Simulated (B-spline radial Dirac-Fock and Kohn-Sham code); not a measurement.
# Es⁶⁶⁺: scattering cross sections and density moments

System: the Es⁶⁶⁺ ion in the configuration [Ar] 3d10 4s2 4p3.

These are calculated numbers from a radial B-spline solver; the model is relativistic Hartree-Fock (Dirac-Fock) wave functions, averaged over the configuration.

```
Sum of ⟨r⟩                          : 4.019 bohr
Sum of ⟨r²⟩                         : 0.7596 bohr²
Sum of ⟨1/r⟩                        : 745.88 per bohr
Langevin diamagnetic susceptibility : -0.602 × 10⁻⁶ cm³/mol
Lamb shielding (α²/3)Σ⟨1/r⟩         : 13240 ppm
```

Coherent scattering is the Thomson cross section weighted by f₀², without anomalous dispersion; incoherent scattering is Klein-Nishina weighted by S. The Lamb formula is the non-relativistic shielding expression. Electron correlation is left out. A dash stands where the photon energy is too low for the impulse approximation behind that column.

```csv
hν (keV),coherent (b),incoherent (b),incoherent per electron (b)
1,723.7,–,–
2,721.3,–,–
5,705.0,–,–
8.0478,676.2,–,–
20,505.7,–,–
30,374.2,4.763,0.144
100,81.00,9.886,0.300
1000,1.435,6.726,0.204
```

Incoherent scattering overtakes coherent scattering between 100 and 1000 keV.
